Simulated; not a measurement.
Values are calculated unless marked as measured or tabulated.
Species: Th I. Configuration: [Rn] 6d2 7s2.

Level of theory: Dirac Kohn-Sham, PBE, spin-unpolarised, spherical densities, point nucleus; open shells fill j = l - 1/2 first (a radial shooting solver on a logarithmic mesh with Libxc functionals).

Energy parts (hartree):
total: -26536.5452
kinetic: 32189.5396
electron-nucleus: -68196.9173
Hartree: 9930.3852
exchange-correlation: -459.5528

Orbitals (lengths in bohr, moments of r in powers of bohr; <r^-3> diverges for s and p1/2; r(90%) holds 90 % of the orbital's charge):
| orbital | occ. | eigenvalue (hartree) | <1/r> | <r> | <r^-3> | r(90%) | small-component weight |
|---|---|---|---|---|---|---|---|
| 1s1/2 | 2 | -4035.685 | 118.3 | 0.01409 | - | 0.0260 | 1.21e-01 |
| 2s1/2 | 2 | -747.4831 | 29.75 | 0.05842 | - | 0.0923 | 2.84e-02 |
| 2p1/2 | 2 | -720.0758 | 29.64 | 0.04745 | - | 0.0801 | 2.85e-02 |
| 2p3/2 | 4 | -593.8460 | 22.21 | 0.05741 | 32620 | 0.0933 | 2.43e-02 |
| 3s1/2 | 2 | -187.2825 | 10.84 | 0.1520 | - | 0.224 | 9.73e-03 |
| 3p1/2 | 2 | -174.8755 | 10.74 | 0.1430 | - | 0.216 | 9.67e-03 |
| 3p3/2 | 4 | -145.9623 | 8.775 | 0.1610 | 8013 | 0.241 | 8.44e-03 |
| 3d3/2 | 4 | -126.2330 | 8.678 | 0.1390 | 1422 | 0.216 | 8.33e-03 |
| 3d5/2 | 6 | -120.3039 | 8.274 | 0.1443 | 1108 | 0.223 | 8.02e-03 |
| 4s1/2 | 2 | -47.06757 | 4.639 | 0.3314 | - | 0.475 | 3.49e-03 |
| 4p1/2 | 2 | -41.52428 | 4.525 | 0.3303 | - | 0.479 | 3.39e-03 |
| 4p3/2 | 4 | -34.07292 | 3.850 | 0.3663 | 2085 | 0.530 | 2.92e-03 |
| 4d3/2 | 4 | -25.21956 | 3.667 | 0.3643 | 345.1 | 0.540 | 2.71e-03 |
| 4d5/2 | 6 | -23.84228 | 3.526 | 0.3753 | 261.9 | 0.556 | 2.59e-03 |
| 4f5/2 | 6 | -12.23127 | 3.248 | 0.3677 | 63.47 | 0.572 | 2.25e-03 |
| 4f7/2 | 8 | -11.88018 | 3.195 | 0.3732 | 59.56 | 0.580 | 2.20e-03 |
| 5s1/2 | 2 | -10.34929 | 2.037 | 0.6980 | - | 0.986 | 1.09e-03 |
| 5p1/2 | 2 | -8.24238 | 1.924 | 0.7288 | - | 1.04 | 9.98e-04 |
| 5p3/2 | 4 | -6.53603 | 1.677 | 0.8078 | 475.9 | 1.15 | 8.41e-04 |
| 5d3/2 | 4 | -3.46088 | 1.452 | 0.9137 | 63.99 | 1.33 | 6.56e-04 |
| 5d5/2 | 6 | -3.20984 | 1.401 | 0.9420 | 47.96 | 1.37 | 6.21e-04 |
| 6s1/2 | 2 | -1.66720 | 0.8637 | 1.538 | - | 2.18 | 2.67e-04 |
| 6p1/2 | 2 | -1.06173 | 0.7637 | 1.722 | - | 2.47 | 2.13e-04 |
| 6p3/2 | 4 | -0.77491 | 0.6625 | 1.949 | 77.33 | 2.81 | 1.67e-04 |
| 6d3/2 | 2 | -0.11969 | 0.4206 | 3.082 | 4.961 | 4.79 | 6.74e-05 |
| 6d5/2 | 0 | -0.10096 | 0.3972 | 3.262 | 3.486 | 5.10 | 6.01e-05 |
| 7s1/2 | 2 | -0.15921 | 0.3079 | 4.090 | - | 5.96 | 3.70e-05 |

The highest occupied level is 6d3/2 at -3.257 eV. Summed over all electrons, <r^2> = 109.7 bohr^2, which gives a Langevin (diamagnetic) susceptibility term of -86.9 x 10^-6 cm^3/mol.

Time and hardware: the calculation behind this took 0.23 s of wall time on one thread (processor not recorded).
